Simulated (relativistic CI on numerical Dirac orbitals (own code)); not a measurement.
## Hs9+: computed level list

Method of calculation: Dirac-Coulomb-Breit CI, KLI orbitals optimised for each configuration, model QED (radiative potential, 1s self-energy scaled to tabulated hydrogen-like ionisation energies), unscaled Slater integrals (own radial code, finite nucleus).

Configuration list (outside the closed core [Xe] 4f14 5d10): 5f13 6s2 6p6, 5f14 6s2 6p5, 5f13 6s2 6p5 6d, 5f12 6s2 6p6 6d, 5f14 6s 6p6, 5f13 6s2 6p5 6f, 5f13 6s 6p6 6d, 5f12 6s2 6p6 7s, 5f13 6s2 6p5 7s, 5f12 6s2 6p6 5g, 5f13 6s2 6p5 6g. Double excitations out of closed p, d and f shells are left out; levels of such configurations are missing from the list, as are those of other unlisted configurations, and high levels can miss mixing partners.

The lowest level is 5f14 6s2 6p5 2P°_3/2, with 100 % of that term; Hund's rules for 5f14 6s2 6p5 give 2P° with J = 3/2, in agreement.

```
No.    Configuration  Term     J  E (cm⁻¹)    %    Next component (%)  Landé g  Lifetime (s)
  1     5f14 6s2 6p5   2P°   3/2         0  100                          1.333              
  2     5f13 6s2 6p6   2F°   7/2     60383  100                          1.141      7.00e-02
  3     5f13 6s2 6p6   2F°   5/2     96139  100                          0.855      1.37e-03
  4     5f14 6s2 6p5   2P°   1/2    285870  100                          0.664      1.84e-06
  5  5f13 6s2 6p5 6d    4D   7/2    385976   61                 22 4F    1.311      1.76e-07
  6  5f13 6s2 6p5 6d    2G   7/2    395663   34                 27 4D    1.107      5.41e-08
  7  5f13 6s2 6p5 6d    4P   5/2    396382   44                 25 4D    1.373      2.87e-09
  8  5f13 6s2 6p5 6d    4G   9/2    397378   38                 19 2H    1.120      8.65e-09
  9  5f13 6s2 6p5 6d    2P   3/2    400245   41                 18 4S    1.391      4.25e-09
 10  5f13 6s2 6p5 6d    2F   5/2    402383   28                 25 2D    1.147      5.72e-08
 11  5f13 6s2 6p5 6d    2H  11/2    404176   34                 33 4H    1.090      2.61e-01
 12  5f13 6s2 6p5 6d    4D   7/2    405010   33                 21 4F    1.188      1.33e-07
 13  5f13 6s2 6p5 6d    2I  13/2    405927   48                 42 4I    1.104      4.41e-01
 14  5f13 6s2 6p5 6d    2H   9/2    408385   28                 26 2G    1.091      5.43e-08
 15  5f13 6s2 6p5 6d    4F   9/2    410820   51                 25 4G    1.218      3.37e-08
 16  5f13 6s2 6p5 6d    2S   1/2    413807   41                 31 2P    1.526      7.36e-09
 17  5f13 6s2 6p5 6d    4G  11/2    416091   44                 30 4H    1.177      2.48e-02
 18  5f13 6s2 6p5 6d    2G   7/2    421127   43                 20 2F    1.030      6.68e-09
 19  5f13 6s2 6p5 6d    4I  15/2    422476   99  1 5f12 6s2 6p6 6d 4I    1.199      1.65e-02
 20  5f13 6s2 6p5 6d    4G   5/2    424881   57                 17 4F    0.805      6.40e-09
 21  5f13 6s2 6p5 6d    2D   3/2    425271   36                 28 4D    1.091      6.81e-07
 22  5f13 6s2 6p5 6d    2F   5/2    426820   45                 14 2D    1.046      9.76e-09
 23  5f13 6s2 6p5 6d    4H  13/2    427704   83                 15 2I    1.205      8.40e-03
 24  5f13 6s2 6p5 6d    2H  11/2    427852   57                 31 4G    1.141      3.36e-03
 25  5f13 6s2 6p5 6d    4F   9/2    428513   47                 27 2G    1.176      3.31e-08
 26  5f13 6s2 6p5 6d    4G  11/2    428613   61                 27 2H    1.199      4.89e-03
 27  5f13 6s2 6p5 6d    2F   5/2    429016   29                 27 2D    1.163      1.37e-09
 28  5f13 6s2 6p5 6d    4D   3/2    429068   28                 18 4F    1.176      2.21e-09
 29  5f13 6s2 6p5 6d    2F   7/2    430102   36                 29 4D    1.170      1.56e-08
 30  5f13 6s2 6p5 6d    2D   3/2    430790   45                 27 2P    1.051      2.29e-09
 31  5f13 6s2 6p5 6d    2D   5/2    431881   36                 26 2F    1.073      1.23e-09
 32  5f13 6s2 6p5 6d    4G   7/2    433198   37                 28 4H    0.915      5.09e-09
 33  5f13 6s2 6p5 6d    2P   1/2    434113   48                 30 4P    1.277      3.33e-10
 34  5f13 6s2 6p5 6d    4H   9/2    437091   31                 25 2G    0.970      1.11e-08
 35  5f13 6s2 6p5 6d    4G   5/2    437603   33                 23 2D    0.945      3.71e-09
 36  5f13 6s2 6p5 6d    2F   7/2    437606   58                 13 2G    1.135      1.35e-08
 37  5f13 6s2 6p5 6d    4F   3/2    438556   32                 27 2D    0.933      3.61e-10
 38  5f13 6s2 6p5 6d    2G   9/2    441060   55                 21 4F    1.149      5.86e-08
 39  5f13 6s2 6p5 6d    2P   1/2    444965   60                 21 4D    0.823      6.61e-08
 40  5f13 6s2 6p5 6d    4H  13/2    445731   71                 27 2I    1.186      2.19e-03
 41  5f13 6s2 6p5 6d    2F   7/2    446385   32                 25 4G    1.009      4.63e-08
 42  5f13 6s2 6p5 6d    2I  11/2    448112   49                 30 4I    0.986      9.23e-04
 43  5f13 6s2 6p5 6d    2H  11/2    450516   53                 37 4G    1.148      2.05e-03
 44  5f13 6s2 6p5 6d    4D   1/2    451673   66                 17 2P    0.511      5.30e-10
 45  5f13 6s2 6p5 6d    2F   7/2    452692   37                 21 4G    1.025      6.51e-09
```

Energies count from the lowest computed level; ° marks odd parity; lifetimes are radiative, by E1, M1, E2, M2, E3 decay to levels of this space only.

The mean weight of the leading LS term, summed over parents, in these 45 levels is 51 %, and that of the leading jj configuration (from the same eigenvectors) 85 %, so jj coupling describes them better and the LS labels are nominal.

At this charge transitions that keep the count of f electrons are usually good to a few per cent. Levels and lines within the n = 5 or 6 shells can be off by up to 10 % or somewhat more, and those that change n by about 2 %, since core polarisation is missing. Levels that differ in their count of f electrons can be misplaced by several ten thousand cm⁻¹, since the correlation energy of f electrons is missing or only estimated; rates across such gaps can be off by orders of magnitude. The computed lowest level isn't the tabulated ground level, which NIST ASD gives as 5f13 2F°7/2; for such ions that label comes from theory and may be the wrong one.

LS names give the leading component of a level, which can be under half, so a name can repeat, a term be missing and a line seem to break the LS rules.

The run behind this took 1.4 s of wall time on one thread of Arm Neoverse V2. The host was shared with other jobs.
